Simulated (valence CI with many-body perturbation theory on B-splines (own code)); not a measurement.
E1 line list for Md XCVII

Computed by valence CI with perturbative core correlation (CI+MBPT): three valence electrons over a frozen Dirac-Fock core [He], radial functions for each j: 11 s, 11 p, 9 d, 7 f, 5 g, 2 h, 1 i, with the one-electron correlation potential Σ1, the two-electron term Σ2, the three-electron term Σ3, Breit, model QED; selected CI, second order for the rest (own B-spline code, finite nucleus).

The last digits are not significant, and no measured levels were compared; by estimate large intervals hold to a few tenths of a per cent, small ones and those within an open d or f shell to about a per cent.

Lines 51 to 100 of 204 in falling wavelength, among levels below 2365.2 Ry, chosen from the strongest by gf and those to the six lowest levels. Wavelengths and rates use the calculated energies. Electric multipoles are in the length gauge, E1 and E2 with the static RPA response of the core. Weak lines are less certain than strong ones. Lines between different terms over intervals too small for the method are left out, as are lines whose strength nearly cancels. The highest levels of a list are the least certain.

Levels are named by their leading jj configuration (3d3/2^4 stands for four electrons in 3d with j = 3/2), which in mixed levels can hold well under half, so a name can repeat and another be missing. Letters in brackets count levels of one name in rising energy.

```tsv
λ vac (nm)	Upper	Lower	A (s⁻¹)	S (a.u.) with core polarisation	S without
0.2161	(2s 2p1/2 4s) J=3/2	(2s 2p1/2 3p3/2) J=5/2	2.49e+14	4.97e-03	4.97e-03
0.2160	(2s 2p1/2 4s) J=1/2 [b]	(2s 2p1/2 3p3/2) J=3/2 [b]	1.89e+14	1.88e-03	1.88e-03
0.2159	(2s^2 4s) J=1/2	(2s^2 3p3/2) J=3/2	3.39e+14	3.37e-03	3.37e-03
0.1966	(2s^2 4f5/2) J=5/2	(2s^2 3d5/2) J=5/2	7.51e+13	1.69e-03	1.69e-03
0.1939	(2s^2 4f7/2) J=7/2	(2s^2 3d5/2) J=5/2	1.16e+15	3.33e-02	3.33e-02
0.1872	(2s 2p1/2 4d3/2) J=5/2	(2s 2p1/2 3p3/2) J=5/2	9.37e+13	1.82e-03	1.82e-03
0.1870	(2s^2 4d3/2) J=3/2	(2s^2 3p3/2) J=3/2	1.09e+14	1.41e-03	1.41e-03
0.1836	(2s^2 4f5/2) J=5/2	(2s^2 3d3/2) J=3/2	1.09e+15	1.99e-02	1.99e-02
0.1818	(2s^2 4d5/2) J=5/2	(2s^2 3p3/2) J=3/2	6.04e+14	1.07e-02	1.07e-02
0.1798	(2s 2p3/2^2) J=5/2	(2s^2 2p3/2) J=3/2	8.20e+13	1.41e-03	1.41e-03
0.1787	(2p1/2 2p3/2^2) J=3/2	(2s 2p1/2 2p3/2) J=1/2	2.10e+14	2.37e-03	2.37e-03
0.1786	(2p1/2 2p3/2^2) J=3/2	(2s 2p1/2 2p3/2) J=3/2 [b]	2.54e+13	2.86e-04	2.86e-04
0.1782	(2p1/2 2p3/2^2) J=5/2	(2s 2p1/2 2p3/2) J=3/2 [b]	2.60e+14	4.35e-03	4.35e-03
0.1774	(2p1/2 2p3/2 3s) J=3/2 [b]	(2s 2p1/2 3s) J=1/2 [b]	1.96e+14	2.16e-03	2.16e-03
0.1774	(2p3/2^3) J=3/2	(2s 2p3/2^2) J=3/2	5.19e+14	5.72e-03	5.72e-03
0.1774	(2p3/2^3) J=3/2	(2s 2p3/2^2) J=1/2	1.26e+14	1.39e-03	1.39e-03
0.1768	(2p1/2 2p3/2 3p1/2) J=5/2	(2s 2p1/2 3p1/2) J=3/2	2.57e+14	4.21e-03	4.22e-03
0.1767	(2p1/2 2p3/2 3p1/2) J=3/2 [b]	(2s 2p1/2 3p1/2) J=1/2 [b]	2.56e+14	2.79e-03	2.79e-03
0.1767	(2s 2p3/2 3p3/2) J=5/2 [b]	(2s^2 3p3/2) J=3/2	3.44e+14	5.61e-03	5.62e-03
0.1763	(2p1/2 2p3/2 3s) J=5/2	(2s 2p1/2 3s) J=3/2	2.53e+14	4.11e-03	4.11e-03
0.1763	(2s 2p3/2 3p1/2) J=1/2	(2s^2 3p1/2) J=1/2	3.53e+14	1.91e-03	1.91e-03
0.1762	(2s 2p3/2 3p1/2) J=3/2 [b]	(2s^2 3p1/2) J=1/2	3.44e+14	3.72e-03	3.72e-03
0.1762	(2p1/2 2p3/2 3p1/2) J=3/2 [a]	(2s 2p1/2 3p1/2) J=1/2 [a]	1.47e+14	1.58e-03	1.59e-03
0.1762	(2s 2p3/2 3s) J=1/2	(2s^2 3s) J=1/2	3.55e+14	1.92e-03	1.92e-03
0.1761	(2s 2p1/2 2p3/2) J=3/2 [b]	(2s^2 2p1/2) J=1/2	3.44e+14	3.71e-03	3.71e-03
0.1760	(2s 2p1/2 2p3/2) J=1/2	(2s^2 2p1/2) J=1/2	3.58e+14	1.93e-03	1.93e-03
0.1759	(2p1/2^2 2p3/2) J=3/2	(2s 2p1/2^2) J=1/2	2.58e+14	2.77e-03	2.77e-03
0.1758	(2s 2p3/2 3s) J=3/2 [b]	(2s^2 3s) J=1/2	3.29e+14	3.53e-03	3.53e-03
0.1758	(2p1/2 2p3/2 3s) J=3/2 [a]	(2s 2p1/2 3s) J=1/2 [a]	2.09e+14	2.25e-03	2.25e-03
0.1757	(2p1/2 2p3/2^2) J=1/2	(2s 2p1/2 2p3/2) J=3/2 [b]	3.60e+14	1.93e-03	1.93e-03
0.1755	(2p1/2 2p3/2^2) J=3/2	(2s 2p1/2 2p3/2) J=5/2	2.76e+13	2.94e-04	2.94e-04
0.1754	(2s 2p3/2^2) J=1/2	(2s^2 2p3/2) J=3/2	2.72e+14	1.45e-03	1.45e-03
0.1753	(2s 2p3/2^2) J=3/2	(2s^2 2p3/2) J=3/2	5.28e+14	5.62e-03	5.63e-03
0.1750	(2p1/2 2p3/2^2) J=5/2	(2s 2p1/2 2p3/2) J=5/2	2.47e+14	3.92e-03	3.93e-03
0.1744	(2p1/2 2p3/2^2) J=3/2	(2s 2p1/2 2p3/2) J=3/2 [a]	2.60e+14	2.73e-03	2.73e-03
0.1740	(2p1/2 2p3/2^2) J=5/2	(2s 2p1/2 2p3/2) J=3/2 [a]	6.08e+12	9.49e-05	9.49e-05
0.1731	(2p3/2^3) J=3/2	(2s 2p3/2^2) J=5/2	1.39e+14	1.42e-03	1.43e-03
0.1582	(2p1/2^2 4p1/2) J=1/2	(2p1/2^2 3s) J=1/2	3.96e+14	1.55e-03	1.55e-03
0.1577	(2s 2p1/2 4p1/2) J=1/2 [a]	(2s 2p1/2 3s) J=1/2 [a]	3.45e+14	1.33e-03	1.33e-03
0.1576	(2s 2p1/2 4p1/2) J=3/2	(2s 2p1/2 3s) J=3/2	2.20e+14	1.70e-03	1.70e-03
0.1574	(2s^2 4p1/2) J=1/2	(2s^2 3s) J=1/2	3.87e+14	1.49e-03	1.49e-03
0.1571	(2s 2p1/2 4p1/2) J=1/2 [b]	(2s 2p1/2 3s) J=3/2	3.31e+14	1.27e-03	1.27e-03
0.1448	(2s^2 4d3/2) J=3/2	(2s^2 3p1/2) J=1/2	4.06e+14	2.43e-03	2.43e-03
0.1446	(2s 2p1/2 4d3/2) J=3/2 [a]	(2s 2p1/2 3p1/2) J=1/2 [a]	3.85e+14	2.29e-03	2.29e-03
0.1445	(2s 2p1/2 4d3/2) J=5/2	(2s 2p1/2 3p1/2) J=3/2	4.06e+14	3.63e-03	3.63e-03
0.07589	(2s 2p1/2 3s) J=1/2 [a]	(2s 2p1/2 2p3/2) J=3/2 [b]	8.65e+13	3.73e-05	3.73e-05
0.07573	(2s 2p1/2 3s) J=3/2	(2s 2p1/2 2p3/2) J=3/2 [b]	1.98e+14	1.70e-04	1.70e-04
0.07546	(2s 2p1/2 3s) J=1/2 [b]	(2s 2p1/2 2p3/2) J=3/2 [b]	7.33e+14	3.11e-04	3.11e-04
0.07539	(2p1/2 2p3/2 3s) J=5/2	(2p1/2 2p3/2^2) J=5/2	5.93e+14	7.53e-04	7.52e-04
0.07532	(2p1/2 2p3/2 3s) J=3/2 [b]	(2p1/2 2p3/2^2) J=5/2	9.12e+14	7.70e-04	7.69e-04
```

The calculation behind this needed 2.4 min on one thread of Intel Xeon Platinum 8259CL (Skylake/Cascade Lake). The host was shared with other jobs.
